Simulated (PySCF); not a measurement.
Several orderings of computed values.

Species are written as SMILES; each is one conformer at its optimised geometry, gas phase (atoms past krypton carry core potentials, spin–orbit coupling is left out). Electronic properties by PySCF.

The conformers computed, where there is a choice (atom-mapped SMILES and torsion angles):
- `[CH2:1]=[CH:2][CH2:3][AlH:4][CH2:5][SiH3:6]`: C1–C2–C3–Al4 51°, C2–C3–Al4–C5 -138°, C3–Al4–C5–Si6 58°
- `[CH2:1]=[C:2]([CH3:3])[CH2:4][C:5]([CH3:6])([CH3:7])[CH3:8]`: C1–C2–C4–C5 -87°, C2–C4–C5–C6 66°
- `[CH2:1]=[C:2]([CH3:3])[C:4]([CH3:5])([CH3:6])[CH2:7][CH3:8]`: C1–C2–C4–C5 117°, C2–C4–C7–C8 58°
- `[CH3:1][N+:2]([CH3:3])([AlH3-:4])[CH2:5][B:6]([OH:7])[OH:8]`: C1–N2–C5–B6 159°, N2–C5–B6–O7 -16°, H–O7–B6–C5 -169°, H–O8–B6–C5 -3°

The conformers of `CC1CCCCCC1` and `C[C@H]1CC[C@H](C)CC1` aren't listed.

Question: Rank by static isotropic polarisability, lowest first (CAM-B3LYP/def2-SVPD at PBE0-D3(BJ)/def2-SVP geometries).
A. `C=C[CH2][AlH][CH2][SiH3]`
B. `[OH][GeH2][OH]`
C. `[S]=[Ta]([Cl])([Cl])[Cl]`
D. `C=C(C)CC(C)(C)C`

Answer: B (39.3 au), D (98.1 au), C (102.0 au), A (103.7 au).

Q: Give the two extremes of that set as polarisability volumes in Å³.

A: `[H][Ge]([H])([OH])[OH]`: 5.82 Å³; `C=C[CH2][AlH][CH2][SiH3]`: 15.37 Å³.

Question: Rank by vertical ionisation energy, lowest first (ΔSCF CAM-B3LYP/def2-SVPD at PBE0-D3(BJ)/def2-SVP geometries).
A. `CC1CCCCCC1`
B. `C=C[CH2][AlH][CH2][SiH3]`
C. `C[C@H]1CC[C@H](C)CC1`
D. `C1=C[Se]C=C[Se]1`
E. `CC(C(=C)C)(C)CC`

Answer: D (7.93 eV), B (8.74 eV), E (9.06 eV), C (10.23 eV), A (10.44 eV).

Q: Give the two extremes of that set in kJ/mol.

A: `C1=C[Se]C=C[Se]1`: 765 kJ/mol; `CC1CCCCCC1`: 1007 kJ/mol.

Question: Rank by lowest singlet excitation, lowest first (TDDFT CAM-B3LYP/def2-SVPD at PBE0-D3(BJ)/def2-SVP geometries).
A. `C1=C[Se]C=C[Se]1`
B. `C[C@H]1CC[C@@H](CC1)C`
C. `C=C(C)CC(C)(C)C`
D. `C=C(C)C(C)(C)CC`
E. `[S]=[Ta]([Cl])([Cl])[Cl]`
F. `C=C[CH2][AlH][CH2][SiH3]`

Answer: E (3.74 eV), A (3.91 eV), F (5.11 eV), C (6.71 eV), D (6.97 eV), B (8.32 eV).

Q: By how much do the two ends of that ranking differ?

A: By 4.58 eV, between `C[C@H]1CC[C@H](C)CC1` and `[S]=[Ta]([Cl])([Cl])[Cl]`.

Question: Rank by smallest rotational constant, highest first (PBE0-D3(BJ)/def2-SVP).
A. `C=C(C)C(C)(C)CC`
B. `C#CCF`
C. `C=C[CH2][AlH][CH2][SiH3]`
D. `[I-](Cl)Cl`
E. `C=C(C)CC(C)(C)C`
F. `C[N+](C)([AlH3-])CB(O)O`
G. `C1=C[Se]C=C[Se]1`
H. `N#[C][W-](<-[C-]#[O+])(<-[C-]#[O+])(<-[C-]#[O+])(<-[C-]#[O+])<-[C-]#[O+]`

Answer: B (4.176 GHz), A (1.578 GHz), C (1.262 GHz), E (1.211 GHz), D (1.079 GHz), F (1.019 GHz), G (0.809 GHz), H (0.587 GHz).

Q: Give the two extremes of that set in cm⁻¹.

A: `N#[C][W-](<-[C-]#[O+])(<-[C-]#[O+])(<-[C-]#[O+])(<-[C-]#[O+])<-[C-]#[O+]`: 0.0196 cm⁻¹; `C#CCF`: 0.1393 cm⁻¹.

Question: Rank by HOMO–LUMO gap, lowest first (CAM-B3LYP/def2-SVPD at PBE0-D3(BJ)/def2-SVP geometries).
A. `C(C)(C(C)=C)(CC)C`
B. `[H][Ge]([H])([OH])[OH]`
C. `[SiH3][CH2][AlH][CH2]C=C`
D. `C=C(C)CC(C)(C)C`
E. `C[C@H]1CC[C@H](C)CC1`
F. `C1=C[Se]C=C[Se]1`
G. `[S]=[Ta]([Cl])([Cl])[Cl]`

Answer: F (7.28 eV), G (7.61 eV), C (8.14 eV), D (9.47 eV), A (9.66 eV), B (10.48 eV), E (11.07 eV).

Question: Rank by lowest triplet excitation (Tamm–Dancoff), highest first (TDA CAM-B3LYP/def2-SVPD at PBE0-D3(BJ)/def2-SVP geometries).
A. `C1=C[Se]C=C[Se]1`
B. `[OH][GeH2][OH]`
C. `C[C@H]1CC[C@H](C)CC1`
D. `C=C(C)CC(C)(C)C`

Answer: C (8.12 eV), B (6.56 eV), D (4.18 eV), A (3.35 eV).

Wall time of the runs: TDDFT CAM-B3LYP/def2-SVPD (8 runs, 5 to 24 atoms), 9.3 s to 18 min each; PBE0-D3(BJ)/def2-SVP geometry optimisation (8 runs, 3 to 24 atoms), 5.9 s to 8.4 min each. They ran on one thread of various AMD EPYC and Arm Neoverse processors (where recorded). This isn't a like-for-like benchmark. Some hosts were shared, so the times are rough.
